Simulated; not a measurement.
C2H3FOSi (`O[SiH]1C=C1F`). The species carries charge 0 and has multiplicity 1.

```xyz
8

O    -0.486   -0.622   -1.853
Si    0.419    0.037   -0.663
C    -0.240    0.853    0.815
C     0.296   -0.342    1.080
F     0.426   -1.044    2.194
H    -1.354   -0.955   -1.613
H     1.664    0.435   -1.343
H    -0.726    1.637    1.383
```

Q: List the harmonic frequencies (cm⁻¹, unscaled) at PBE0-D4/def2-TZVP. (An estimate is asked.)

A: The calculation gave: 169, 266, 339, 387, 438, 644, 654, 720, 805, 883, 909, 942, 1033, 1244, 1638, 2284, 3215, 3908.

Q: Is this a minimum?

A: Yes, all 18 modes are real.

Q: Give the ideal-gas thermochemistry at 298.15 K and 1 bar (rigid rotor, harmonic oscillator; point group C1, symmetry number 1).

A: Zero-point energy 122.5 kJ/mol; H(298) − E = 139.5 kJ/mol; entropy 311.4 J/(mol·K), of which translation 165.0, rotation 109.3, vibration 37.2; G(298) − E = 46.6 kJ/mol.

Q: Rotational constants (cm⁻¹)?

A: 0.347, 0.08279, 0.07538.

Wall times of runs on this molecule (8 atoms): PBE0-D4/def2-TZVP relaxation, 26 s; PBE0-D4/def2-TZVP vibrational analysis, 1.8 min. They ran on 2 threads of Arm Neoverse V2. The hosts were shared with other jobs. The program was a development build.
